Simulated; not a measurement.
The numbers below are computed, except where a source is named.
The thorium ion Th67+, configuration [Ar] 3d5 (the NIST ground configuration).

Code: a radial shooting solver on a logarithmic mesh with Libxc functionals. Model: non-relativistic Kohn-Sham, PBE, spin-polarised, spherical densities, point nucleus; open shells are filled with parallel spins first (spin-orbit coupling, left out, can overturn this in heavy ions); relativity is left out, which matters for an element this heavy.

Energy parts (hartree):
| part | energy |
|---|---|
| total | -19743.9591 |
| kinetic | 19742.7578 |
| electron-nucleus | -41676.2893 |
| Hartree | 2427.2558 |
| exchange-correlation | -237.6834 |

Orbitals (lengths in bohr, moments of r in powers of bohr; r(90%) holds 90 % of the orbital's charge):
| orbital | occ. | eigenvalue (hartree) | <r> | r(90%) | <r^2> | <r^4> |
|---|---|---|---|---|---|---|
| 1s up | 1 | -3705.136 | 0.01680 | 0.0298 | 0.0003771 | 3.580e-07 |
| 1s down | 1 | -3705.118 | 0.01680 | 0.0298 | 0.0003771 | 3.579e-07 |
| 2s up | 1 | -782.6977 | 0.06999 | 0.107 | 0.005731 | 0.00005457 |
| 2s down | 1 | -781.3381 | 0.06993 | 0.107 | 0.005721 | 0.00005442 |
| 2p up | 3 | -763.7134 | 0.05903 | 0.0950 | 0.004208 | 0.00003379 |
| 2p down | 3 | -762.7392 | 0.05896 | 0.0949 | 0.004197 | 0.00003363 |
| 3s up | 1 | -307.5195 | 0.1673 | 0.242 | 0.03178 | 0.001465 |
| 3s down | 1 | -306.4252 | 0.1676 | 0.242 | 0.03190 | 0.001475 |
| 3p up | 3 | -299.4179 | 0.1578 | 0.233 | 0.02869 | 0.001241 |
| 3p down | 3 | -298.1919 | 0.1582 | 0.234 | 0.02882 | 0.001252 |
| 3d up | 5 | -285.6710 | 0.1358 | 0.207 | 0.02124 | 0.0007460 |
| 3d down | 0 | -284.0021 | 0.1361 | 0.207 | 0.02137 | 0.0007560 |
| 4s up | 0 | -162.7888 | 0.3116 | 0.437 | 0.1091 | 0.01622 |
| 4s down | 0 | -162.4065 | 0.3122 | 0.438 | 0.1094 | 0.01634 |
| 4p up | 0 | -159.1292 | 0.3045 | 0.432 | 0.1049 | 0.01525 |
| 4p down | 0 | -158.7118 | 0.3051 | 0.433 | 0.1053 | 0.01537 |

The highest occupied level is 3d up at -7773.5 eV. The density falls to 0.001 e/bohr^3 at r = 0.51 bohr. Virial ratio -V/T = 2.00006. For comparison, the ionisation energy in NIST's Atomic Spectra Database is 7810 eV (theoretical). In exact Kohn-Sham theory the highest level is minus the ionisation energy, but local and semilocal functionals leave it too shallow, through self-interaction and a potential that decays too fast; potentials with the right tail come closer. The electron density at the nucleus is 5.239e+05 e/bohr^3. Spin moment in Bohr magnetons: 5. The spin density at the nucleus is -22.94 e/bohr^3 (1s -4.64, 2s -65.39, 3s 47.09).

Time and hardware: the calculation behind this needed 0.09 s of wall time on one thread (processor not recorded).
